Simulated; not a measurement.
The numbers below are computed, except where a source is named.
Species: the hassium ion Hs6+. Configuration: [Rn] 5f14 6d2.

Level of theory: Dirac Kohn-Sham, PBE, spin-unpolarised, spherical densities, finite nucleus; open shells fill j = l - 1/2 first; Fermi nuclear charge, rms radius 5.97 fm (estimated from 0.836 A^(1/3) + 0.57 fm) (a radial shooting solver on a logarithmic mesh with Libxc functionals).

Energy parts (eV):
| part | energy |
|---|---|
| total | -1166108.52 |
| kinetic | 1601035.60 |
| electron-nucleus | -3163298.19 |
| Hartree | 413852.13 |
| exchange-correlation | -17698.05 |

Orbitals (lengths in bohr, moments of r in powers of bohr):
orbital  occ.  eigenvalue (eV)       <r^4>      <r>
1s1/2       2        -173545.8   7.873e-08  0.01052
2s1/2       2        -34694.89   9.692e-06  0.04319
2p1/2       2        -33746.11   5.157e-06  0.03386
2p3/2       4        -24914.15  0.00001385  0.04655
3s1/2       2        -9245.567   0.0003470   0.1139
3p1/2       2        -8786.860   0.0002824   0.1056
3p3/2       4        -6669.620   0.0005761   0.1282
3d3/2       4        -5949.838   0.0003495   0.1095
3d5/2       6        -5571.542   0.0004208   0.1158
4s1/2       2        -2630.925    0.006578   0.2447
4p1/2       2        -2409.474    0.006392   0.2404
4p3/2       4        -1815.378     0.01185   0.2822
4d3/2       4        -1469.320     0.01140   0.2741
4d5/2       6        -1369.694     0.01329   0.2855
4f5/2       6        -914.4801     0.01128   0.2655
4f7/2       8        -885.6374     0.01211   0.2708
5s1/2       2        -705.4176     0.09902   0.4882
5p1/2       2        -608.7847      0.1099   0.4980
5p3/2       4        -444.1711      0.2048   0.5823
5d3/2       4        -303.1580      0.2844   0.6222
5d5/2       6        -279.3852      0.3361   0.6487
6s1/2       2        -175.0966       1.883    1.021
6p1/2       2        -142.1838       2.570    1.096
5f5/2       6        -116.6146      0.8972   0.7865
5f7/2       8        -112.0738      0.9919   0.8056
6p3/2       4        -110.0627       5.190    1.310
6d3/2       2         -71.1152       12.46    1.611
6d5/2       0         -67.9757       14.65    1.681
7s1/2       0         -64.1833       35.40    2.149
7p1/2       0         -54.4560       52.13    2.364
7p3/2       0         -47.0794       87.52    2.698

The highest occupied level is 6d3/2 at -71.115 eV. The density falls to 0.001 e/bohr^3 at r = 3.01 bohr.

Time and hardware: the calculation behind this took 0.28 s of wall time on one thread (processor not recorded).
